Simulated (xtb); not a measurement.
Someone meant to run GFN2-xTB (xtb) on CH₅GaN, charge +1, singlet, geometry from GFN2-xTB (such geometries of metal compounds can be far from the true shape), atoms displaced at random by about 0.06 Å a coordinate.

The xtb input:
```
$ xtb mol.xyz --gfn 2 --chrg 1 --uhf 0 --opt --iterations 3 --json

# file mol.xyz
8

Ga     0.08528807    -0.05242231    -0.03910541
C     -0.36904776     1.52395398    -1.27175755
H     -1.27280396     2.01956895    -0.64747379
H     -0.41591688     1.14937662    -2.08123986
H      0.45841697     2.10707780    -1.10739264
N      0.40631889    -1.50278594     1.14979506
H      0.67911455    -2.36708033     0.66357226
H     -0.02439889    -1.44964727     1.96518672
```

What the program printed (banner, timings and long lists left out):

```
          :  -> wf. convergence          0.1000000E-03 e    :
          :  Broyden damping             0.4000000          :
          :  net charge                          1          :
          :  unpaired electrons                  0          :
          ...................................................

 iter      E             dE          RMSdq      gap      omega  full diag
   1     -8.4190538 -0.841905E+01  0.182E+01    1.66       0.0  T
   2     -8.4162010  0.285288E-02  0.103E+01    3.06       1.0  T
   3     -8.0056372  0.410564E+00  0.813E+00    0.86       1.0  T

   *** convergence criteria cannot be satisfied within 3 iterations ***

         #    Occupation            Energy/Eh            Energy/eV
      -------------------------------------------------------------
         1        2.0000           -0.8784976             -23.9051
         2        2.0000           -0.7763900             -21.1266
         3        2.0000           -0.7708109             -20.9748
         4        2.0000           -0.7552013             -20.5501
         5        2.0000           -0.7246331             -19.7183
         6        2.0000           -0.6609470             -17.9853
         7        2.0000           -0.6445648             -17.5395
ERROR STOP

Error termination. Backtrace:
         8        2.0000           -0.5342672             -14.5382 (HOMO)
         9        0.0000           -0.5025499             -13.6751 (LUMO)
        10                         -0.3570925              -9.7170
        11                         -0.3446373              -9.3781
        12                         -0.2836299              -7.7180
        13                         -0.2454232              -6.6783
       ...                                ...                  ...
        22                          0.8170877              22.2341
      -------------------------------------------------------------
                  HL-Gap            0.0317173 Eh            0.8631 eV
             Fermi-level           -0.5184086 Eh          -14.1066 eV

########################################################################
[ERROR] Program stopped due to fatal error
-3- Single point calculation terminated
-2- xtb_calculator_singlepoint: Electronic structure method terminated
-1- scf: Self consistent charge iterator did not converge
########################################################################

abnormal termination of xtb
```

**Question.** Find the mistake and give the fix.

**Answer.** --iterations 3 is too few SCF cycles. The run doesn't converge: `-1- scf: Self consistent charge iterator did not converge`. Mend: leave the default.
```diff
-$ xtb mol.xyz --gfn 2 --chrg 1 --uhf 0 --opt --iterations 3 --json
+$ xtb mol.xyz --gfn 2 --chrg 1 --uhf 0 --opt --json
```
The mended run converges to -8.35135 Eh.
